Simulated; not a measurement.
A set of 12 reactions (hydrogenolysis), with CCSD(T)/CBS values in kJ/mol:

```csv
reaction,ΔE
`FC(F)C(Cl)I` + H₂ → `ClCI` + `FCF`,-45.4
`C[Si](O)(S)BF` + H₂ → `C[SiH](O)S` + `BF`,-51.5
`[CH3][GeH]([Cl])[SeH]` + H₂ → `[CH3][GeH2][Cl]` + H₂Se,47.2
`[CH3][Al]([F])[CH2]F` + H₂ → `[CH3][Al]([CH3])[F]` + H–F,-143.9
`N/C=C/CS` + H₂ → `C/C=C/N` + H₂S,-68.3
`CC(C)CS` + H₂ → `CC(C)C` + H₂S,-67.5
`C[SiH](C)Br` + H₂ → `C[SiH2]Br` + CH₄,-16.9
`CC(C)C(C)S` + H₂ → `CC(C)CS` + CH₄,-65.3
`F/C=N/[SiH2]F` + H₂ → `C=N[SiH2]F` + H–F,-42.9
`C[N](C)[In]([NH2])[Cl]` + H₂ → `[NH2][InH][Cl]` + `CNC`,-13.0
`OC(O)(Cl)Cl` + H₂ → `OC(O)Cl` + HCl,-89.8
`F[CH2][GeH2][Br]` + H₂ → `[GeH3][Br]` + `CF`,-42.3
```

Gas-phase electronic energies from the program, PBE0-D4/def2-TZVP geometries. CCSD(T)/CBS adds triple-zeta CCSD(T) − MP2 to the extrapolated MP2 energy (def2 sets, frozen cores). This one scheme is used for every species. Double bonds are as drawn, so ΔE can hold a change between cis and trans. DFT in def2-TZVPP. B3LYP here is the variant with VWN-RPA as its local correlation; programs differ in this. Elements past krypton have def2 core potentials. For Br, Ge, I, In, Se outer-core shells are correlated without core-valence functions, which leaves a few kJ/mol of doubt a bond. Scalar relativity is left out up to krypton. Each species was taken in one conformer, which may not be the lowest.

Q: Give the mean, mean absolute and largest difference (level minus CCSD(T)/CBS, kJ/mol) for: PBE-D4, PBE0-D4, B3LYP-D4, B2PLYP, PBE0, B3LYP, HF/def2-TZVPP, SCS-MP2/def2-TZVPP, CCSD/def2-TZVPP, CCSD(T)/def2-TZVPP, HF/def2-QZVPP, MP2/def2-QZVPP, HF/CBS(def2), CCSD/CBS(def2). (An estimate is asked.)

A: Computed: 
| level | mean | mean absolute | largest |
| --- | --- | --- | --- |
| PBE-D4 | 6.0 | 8.2 | 22.2 |
| PBE0-D4 | -0.2 | 5.2 | -17.8 |
| B3LYP-D4 | 0.2 | 5.9 | 15.9 |
| B2PLYP | -5.1 | 8.3 | -14.3 |
| PBE0 | -5.5 | 8.9 | -26.3 |
| B3LYP | -9.5 | 14.3 | -26.9 |
| HF/def2-TZVPP | -24.3 | 25.8 | -45.8 |
| SCS-MP2/def2-TZVPP | -1.8 | 2.9 | -8.5 |
| CCSD/def2-TZVPP | -7.4 | 7.5 | -13.8 |
| CCSD(T)/def2-TZVPP | -1.9 | 2.9 | -5.4 |
| HF/def2-QZVPP | -24.7 | 26.0 | -45.3 |
| MP2/def2-QZVPP | 3.9 | 5.4 | 9.4 |
| HF/CBS(def2) | -24.7 | 26.1 | -45.3 |
| CCSD/CBS(def2) | -5.5 | 5.5 | -8.5 |

The largest T1 diagnostic in the set is 0.014, for `[NH2][InH][Cl]` (customary mark 0.02).

CCSD(T)/CBS is a level of theory with its own doubt, and the functionals carry their triple-zeta basis error, so these figures describe this set and don't rank the functionals.

Wall-clock times of runs on species here (2 to 18 atoms): PBE-D4/def2-TZVPP single point (33 runs), 0.1 to 24 s each on 2 to 4 threads, plus one NVIDIA H100 GPU for 4 of the runs; B3LYP-D4/def2-TZVPP single point (33 runs), 0.1 to 12 s each on 2 to 4 threads, plus one NVIDIA H100 GPU for 4 of the runs; PBE0-D4/def2-TZVP relaxation (33 runs), 0.15 to 46 s each on 2 to 4 threads, plus one NVIDIA H100 GPU for 4 of the runs; PBE0-D4/def2-TZVP vibrational analysis (27 runs), 0.15 s to 3.5 min each on 2 to 4 threads. They ran on various AMD EPYC, Arm Neoverse and Intel Xeon processors (where recorded). Some hosts and some GPUs were shared, and the program was a development build.
